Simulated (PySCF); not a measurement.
From one molecule to another.

First species: C5H6N2Si.
InChI=1S/C5H6N2Si/c6-5-8-7-3-1-2-4-7/h1-4H,8H2

Second species: Al(NHMe2)F3, C2H7AlF3N.
SMILES: `C[NH](C)->[Al]([F])([F])[F]`

Levels: B3LYP/def2-SVPD for HOMO energy, LUMO energy, HOMO–LUMO gap and static isotropic polarisability; TDDFT B3LYP/def2-SVPD for lowest singlet excitation; TDA B3LYP/def2-SVPD for lowest triplet excitation (Tamm–Dancoff); ΔSCF B3LYP/def2-SVPD for vertical ionisation energy. Geometries: PBE0-D3(BJ)/def2-SVP. Each species is one conformer at its optimised geometry, gas phase, non-relativistic unless stated; the electronic structure was computed with PySCF and density fitting.

Dipoles, sizes and rotational constants follow the conformer. The torsions of the flexible species, by atom-mapped SMILES:
- `[N:1]#[C:2][SiH2:3][n:4]1[cH:5][cH:6][cH:7][cH:8]1`: C2–Si3–N4–C5 84°

Values for the first species:

| Item | Value |
| --- | --- |
| HOMO energy | -6.46 eV |
| LUMO energy | -1.32 eV |
| HOMO–LUMO gap | 5.14 eV |
| Lowest singlet excitation | 4.36 eV |
| Lowest triplet excitation (Tamm–Dancoff) | 3.98 eV |
| Static isotropic polarisability | 91.9 au |
| Vertical ionisation energy | 8.63 eV |

(1) Estimate the same properties for the second species, and the change in each.

Results:

(1) 
| property | first | second | second less first |
| --- | --- | --- | --- |
| HOMO energy | -6.46 eV | -9.62 eV | -3.16 eV |
| LUMO energy | -1.32 eV | -0.60 eV | +0.72 eV |
| HOMO–LUMO gap | 5.14 eV | 9.02 eV | +3.88 eV |
| lowest singlet excitation | 4.36 eV | 8.01 eV | +3.65 eV |
| lowest triplet excitation (Tamm–Dancoff) | 3.98 eV | 7.77 eV | +3.79 eV |
| static isotropic polarisability | 91.9 au | 54.4 au | -37.5 au |
| vertical ionisation energy | 8.63 eV | 11.88 eV | +3.25 eV |

On the first: No computed singlet falls in the visible range (750 to 380 nm, 1.65 to 3.26 eV); S1 lies 1.10 eV above its blue end. S1 lies 0.78 eV below the HOMO–LUMO gap; its leading configuration is HOMO→LUMO, weight 0.99.

On the second: The ΔSCF ionisation energy exceeds −ε(HOMO) by 2.26 eV with B3LYP. The polarisability is 8.07 Å³ as a volume (1 au = 0.148185 Å³), or 0.82 au for each of the 66 electrons.

Time and hardware: of two timed runs behind this (TDDFT B3LYP/def2-SVPD; inputs of 14 atoms), the shorter took 5.5 min of wall time and the longer 6.2 min, on one thread of Intel Xeon at 2.5 GHz or Intel Xeon at 2.7 GHz. The hosts were shared with other jobs, which can slow a run.
